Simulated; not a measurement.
Consider the formal hydrolysis of a C–B bond: `ClB[CH2][SnH3]` + H₂O → `O[CH2][SnH3]` + `BCl`.

Calculated with an electronic-structure code (gas phase, PBE0-D4/def2-TZVP geometries, no zero-point term in ΔE). CCSD(T)/CBS is the MP2 limit (def2-TZVPP, def2-QZVPP) plus CCSD(T) − MP2 in def2-TZVPP, frozen cores. This one scheme is used for every species. Functionals use def2-TZVPP. def2 core potentials past Kr. For Sn outer-core shells are correlated without core-valence functions, which leaves a few kJ/mol of doubt a bond. One conformer a species, not always the lowest.

(1) Is it downhill or uphill in electronic energy at CCSD(T)/CBS, and by how much? (Estimate.)

(2) What do these levels give: r2SCAN-D4, ωB97X-V, PBE0, HF/def2-TZVPP, CCSD(T)/def2-TZVPP, MP2/def2-QZVPP? (Best estimate.)

Largest T1 diagnostic among the species: 0.012.

## Answers

(1) The program gave: Uphill: ΔE = +160.7 kJ/mol.

(2) The calculation gave: r2SCAN-D4 154.1, ωB97X-V 145.4, PBE0 150.4, HF/def2-TZVPP 135.6, CCSD(T)/def2-TZVPP 155.0, MP2/def2-QZVPP 170.4 kJ/mol.

From PBE to PBE0 (25 % exact exchange), in def2-TZVPP and without D4, ΔE moves by +5.6 kJ/mol. In def2-TZVPP, CCSD(T) changes the Hartree–Fock value by +19.4 kJ/mol (the triples alone add +2.2 kJ/mol) and MP2 changes it by +31.4 kJ/mol. The D4 term adds +8.3 kJ/mol with B3LYP and +4.6 kJ/mol with PBE0; it sums over pairs of atoms, weighted by their polarisabilities, and B3LYP, whose exchange is more repulsive, gets the larger term.

B3LYP here is the variant with VWN-RPA as its local correlation; programs differ in this.

Wall-clock times of runs on species here (3 to 10 atoms): PBE0-D4/def2-TZVPP single point (4 runs), 0.2 to 2.9 s each on 2 to 4 threads; PBE0-D4/def2-TZVP vibrational analysis (3 runs), 0.8 s to 1.7 min each on 2 threads; MP2/def2-QZVPP single point (2 runs), 15 to 18 s each on 2 to 4 threads; CCSD(T)/def2-TZVPP single point (4 runs), 0.3 s to 2.5 min each on 2 to 4 threads. They ran on Arm Neoverse V1 or Intel Xeon at 2.6 GHz (where recorded). Some hosts were shared, and the program was a development build.
